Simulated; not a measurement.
Reaction (silylene formation by 1,1-elimination): `CO[Si](C)(N)Br` → `COC` + `N[Si]Br`

Isolated molecules relaxed with PBE0-D4/def2-TZVP; ΔE leaves out vibrations. CCSD(T)/CBS adds triple-zeta CCSD(T) − MP2 to the extrapolated MP2 energy (def2 sets, frozen cores). For Br outer-core shells are correlated without core-valence functions, which leaves a few kJ/mol of doubt a bond. Scalar relativity is left out up to krypton. One conformer a species, not always the lowest.

| species | SCS-MP2/def2-TZVPP energy (Eh) |
| --- | --- |
| `CO[Si](C)(N)Br` | -3072.48076 |
| `COC` | -154.73152 |
| `N[Si]Br` | -2917.62419 |

Task: Work out ΔE.

Result: ΔE = (-154.73152) + (-2917.62419) − (-3072.48076) = 0.12505 Eh = +78.5 kcal/mol. CCSD(T)/CBS gives +78.9 kcal/mol.

Largest T1 diagnostic among the species: 0.011.

In def2-TZVPP, CCSD(T) changes the Hartree–Fock value by +1.9 kcal/mol (the triples alone add −0.0 kcal/mol) and MP2 changes it by +7.3 kcal/mol. From PBE to PBE0 (25 % exact exchange), in def2-TZVPP and without D4, ΔE moves by +5.7 kcal/mol. The D4 term adds +5.5 kcal/mol with B3LYP and +3.1 kcal/mol with PBE0; it sums over pairs of atoms, weighted by their polarisabilities, and B3LYP, whose exchange is more repulsive, gets the larger term.

B3LYP here is the variant with VWN-RPA as its local correlation; programs differ in this.

Wall times of runs on species here (5 to 14 atoms): PBE0-D4/def2-TZVPP single point (3 runs), 1.1 to 14 s each on 2 to 4 threads, plus one NVIDIA H100 GPU for one of the runs; PBE0-D4/def2-TZVP vibrational analysis (2 runs), 29 to 36 s each on 4 threads. They ran on AMD EPYC 7R13 or Arm Neoverse V1. The hosts and some GPUs were shared with other jobs. The program was a development build.
